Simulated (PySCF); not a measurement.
**Structure from NMR data**

An unknown has the formula C5H4F4. Its calculated NMR data are:

¹H NMR (400 MHz, computed): δ 7.58 (m, 1H), 6.25 (m, 1H), 6.04 (m, 1H), 5.67 (m, 1H).

¹³C{¹H} NMR (computed): δ 166.9, 140.9, 131.9, 126.0, 115.1.

Theoretical values (PySCF): GFN2-xTB structure, shieldings: GIAO PBE0/pcSseg-1. Non-relativistic Hamiltonian, isolated molecule, rapidly exchanging positions averaged, single conformer.

δ = σ(ref) − σ, references computed at the same level: ¹H and ¹³C vs TMS.

Problem. Which of these isomers gave the spectra?
A. C=C(/C=C/F)C(F)(F)F
B. FC1=C(C(F)(F)F)CC1
C. F/C=C/CC(F)=C(F)F

Solution. A. 

1. The formula gives 2 degrees of unsaturation (no ring in the answer).
2. 5 carbon signals for 5 carbons: no two carbons are equivalent.
3. Carbon types of the structure: 2 × C, 2 × CH, 1 × CH2, which accounts for all hydrogens.
4. δC 166.9, 115.1: alkene CH.
5. δC 140.9: fully substituted alkene carbon; an sp2 carbon of a C=C bond.
6. δC 131.9: CF3 carbon; 3 electronegative neighbours deshield it.
7. δC 126.0: terminal =CH2 carbon; the olefinic region.
8. δH 6.04, 5.67: hydrogen on a terminal =CH2 carbon; a vinylic proton, deshielded by the sp2 carbon and the C=C anisotropy.

The others: F/C=C/CC(F)=C(F)F would give 3 signals for carbon-bound and other non-exchanging H, not 4; FC1=C(C(F)(F)F)CC1 would give 2 signals for carbon-bound and other non-exchanging H, not 4.

Splittings by ¹⁹F in the carbon and heteronuclear signals aren't shown, as no couplings were computed. Shifts are as computed. Against solution values, carbons near 30 ppm lie about +3 ppm off and those near 130 ppm about +5 ppm. Of 1211 compounds with measured shifts, 218 miss one by over three times the rms of a fit or turn the order of signals round; such compounds aren't used in these exercises. Multiplicities follow the n + 1 count of equivalent neighbours, as no J values were calculated; m marks all less simple cases, F and P coupling included.

Time and hardware: 3 timed runs behind this (PBE0/pcSseg-1 NMR shielding; inputs of 13 atoms) needed 24 to 33 s of wall time each, on one thread (processor not recorded).
